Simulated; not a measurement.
Spin polarisation of the 3p3 shell in Ar3+. Start: [Ne] 3s2 3p(up 1.5, down 1.5); electrons of 3p are moved from spin down to spin up, other shells keep equal spins. Method: non-relativistic Kohn-Sham, TPSS, spin-polarised, spherical densities, point nucleus; meta-GGA in the generalised Kohn-Sham scheme; computed with a radial shooting solver on a logarithmic mesh with Libxc functionals. Estimate the energy gained and the exchange splitting at a moment of 3 Bohr magnetons.

Answer. At moment 3 the spin-polarisation energy is -3.652 eV and the 3p exchange splitting 5.009 eV, that is 1.670 eV per Bohr magneton; E = -I m^2/4 would give I = 1.623 eV.

Run times: two timed runs behind this took 0.14 s of wall time each, on one thread (processor not recorded).
